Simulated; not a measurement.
C3H9AlO (`CO[CH](C)[AlH2]`), relaxed with RKS PBE-D4/def2-SVP from a rough embedded geometry. The force threshold is 0.03 eV/Å; the program also tests the step.

Charge 0, multiplicity 1.

Start:

```xyz
14

C    -2.034   -0.040    0.133
O    -0.911    0.494   -0.488
C     0.236   -0.198   -0.095
C     1.221   -0.417   -1.333
Al    1.224    0.784    1.341
H    -2.273   -1.039   -0.128
H    -2.896    0.617   -0.070
H    -1.871    0.010    1.295
H     0.016   -1.294    0.295
H     2.072   -0.950   -1.042
H     0.615   -0.946   -2.109
H     1.449    0.601   -1.712
H     1.456    0.113    2.801
H     1.695    2.265    1.113
```

```csv
step,energy (eV),largest force (eV/Å),largest move (Å)
1,-11883.6016,3.819,0.000
2,-11883.9741,1.523,0.087
3,-11884.0506,0.245,0.100
4,-11884.0612,0.119,0.058
5,-11884.0688,0.073,0.088
6,-11884.0731,0.080,0.087
7,-11884.0765,0.140,0.101
8,-11884.0802,0.186,0.102
9 (rejected),-11884.0779,0.565,0.188
10,-11884.0860,0.198,0.094
11,-11884.0926,0.189,0.097
12,-11884.1030,0.192,0.150
13 (rejected),-11884.1028,0.137,0.117
14,-11884.1065,0.044,0.058
15,-11884.1085,0.031,0.100
16,-11884.1099,0.093,0.146
17,-11884.1108,0.067,0.054
18,-11884.1118,0.095,0.168
19,-11884.1135,0.103,0.086
20,-11884.1143,0.053,0.021
21 (rejected),-11884.1143,0.055,0.010
22,-11884.1146,0.018,0.005
23,-11884.1153,0.018,0.098
24,-11884.1154,0.067,0.138
25,-11884.1158,0.026,0.027
```

End:

```xyz
14

C    -2.007    0.166    0.212
O    -0.940    0.226   -0.690
C     0.238   -0.411   -0.178
C     1.280   -0.437   -1.299
Al    0.994    0.629    1.375
H    -2.343   -0.882    0.412
H    -2.856    0.742   -0.206
H    -1.740    0.621    1.209
H    -0.002   -1.470    0.101
H     2.183   -1.001   -0.988
H     0.867   -0.931   -2.205
H     1.593    0.584   -1.606
H     2.064   -0.036    2.376
H     0.668    2.198    1.488
```

Hardware: 4 threads of an INTEL XEON PLATINUM 8581C on a shared host. Wall time 19 s, peak host memory 0.18 GiB.

Hardware used for the timed runs behind this: 4 threads of Intel Xeon Platinum 8581C. The machines were shared, and the program was a development build.
